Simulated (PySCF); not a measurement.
A PySCF script (with the pyscf-properties extension) for the NMR shieldings of `F[SiH2][Ge@H]([SiH3])[CH2]C(F)(F)F`, C$_{2}$H$_{8}$F$_{4}$GeSi$_{2}$, on a GFN2-xTB geometry:

```python
import basis_set_exchange as bse
import numpy as np
from pyscf import gto, dft
from pyscf.prop import nmr

atoms = """
F     2.672570    2.138566    0.187635
Si    1.131322    2.066763   -0.293312
Ge    0.369791    0.007514    0.562507
Si    1.755227   -1.878339    0.936844
C    -1.082547   -0.685478   -0.644866
C    -2.237570    0.243621   -0.556597
F    -1.880539    1.516523   -0.849036
F    -3.257162   -0.047733   -1.384760
F    -2.760654    0.288014    0.679311
H     0.534136    3.269355    0.265424
H     1.225219    2.100234   -1.748650
H    -0.417426    0.269248    1.839056
H     2.556028   -1.707146    2.146393
H     2.652357   -2.081852   -0.202295
H     0.925231   -3.078814    1.084034
H    -1.427266   -1.674200   -0.345543
H    -0.765715   -0.734245   -1.686053
"""
names = dict.fromkeys(["F", "Si", "Ge", "C", "H"], "pcSseg-1")
basis = {el: gto.basis.parse(bse.get_basis(n, elements=[el], fmt="nwchem")) for el, n in names.items()}
mol = gto.M(atom=atoms, basis=basis, charge=0, verbose=0)
mf = dft.RKS(mol, xc="PBE0")
mf.grids.level = 2
mf.grids.alignment = dft.numint.BLKSIZE   # the property module wants whole blocks of grid points
mf.conv_tol = 1e-9
mf.kernel()

calc = nmr.RKS(mf)   # GIAO
C = mf.mo_coeff
Co = C[:, mf.mo_occ > 0]
resp = mf.gen_response(singlet=True, hermi=2)
def vind(x):   # induced exchange potential for any number of trial vectors
    d = np.einsum("pi,xij,qj->xpq", C, 2 * x.reshape(-1, C.shape[1], Co.shape[1]), Co, optimize=True)
    return np.einsum("xpq,pi,qj->xij", resp(d - d.transpose(0, 2, 1)), C, Co, optimize=True).ravel()
mo1, _ = nmr.rhf.solve_mo1(calc, with_cphf=vind)
sigma = calc.kernel(mo1)
for i, s in enumerate(sigma):   # ppm
    w = np.linalg.eigvalsh((s + s.T) / 2)
    print("%2d %-2s iso %8.1f  s11 %8.1f  s22 %8.1f  s33 %8.1f" % (i, mol.atom_pure_symbol(i), w.mean(), *w))
```

**Question.** What does it print?

**Answer.** 
```
 0 F  iso    413.3  s11    364.1  s22    437.2  s33    438.6
 1 Si iso    332.9  s11    257.4  s22    316.1  s33    425.3
 2 Ge iso   1621.2  s11   1567.7  s22   1581.2  s33   1714.7
 3 Si iso    452.5  s11    428.9  s22    456.0  s33    472.7
 4 C  iso    164.1  s11    144.6  s22    157.3  s33    190.4
 5 C  iso     49.2  s11     37.1  s22     49.5  s33     61.1
 6 F  iso    250.0  s11    159.2  s22    244.6  s33    346.2
 7 F  iso    243.8  s11    150.0  s22    242.6  s33    338.8
 8 F  iso    244.8  s11    158.0  s22    246.0  s33    330.4
 9 H  iso     25.8  s11     21.5  s22     25.6  s33     30.4
10 H  iso     25.9  s11     21.7  s22     25.9  s33     30.2
11 H  iso     27.5  s11     20.5  s22     24.0  s33     38.0
12 H  iso     27.9  s11     23.8  s22     25.4  s33     34.5
13 H  iso     27.9  s11     23.9  s22     25.8  s33     34.0
14 H  iso     28.0  s11     23.8  s22     26.4  s33     33.9
15 H  iso     30.1  s11     24.5  s22     29.7  s33     36.1
16 H  iso     30.0  s11     25.4  s22     29.0  s33     35.7
```

These numbers come from an equivalent density-fitted implementation of the same equations, which agrees with the script to about 0.01 ppm for H and up to a few tenths of a ppm for heavy atoms, so last digits may differ.

Relativistic effects, spin–orbit coupling among them, are left out; they matter for Ge and for the light atoms bonded to it.

Size and cost of the density-fitted run: 231 basis functions, 98 s wall time on 1 thread of an Arm Neoverse N1, shared host; peak memory 1 GiB.
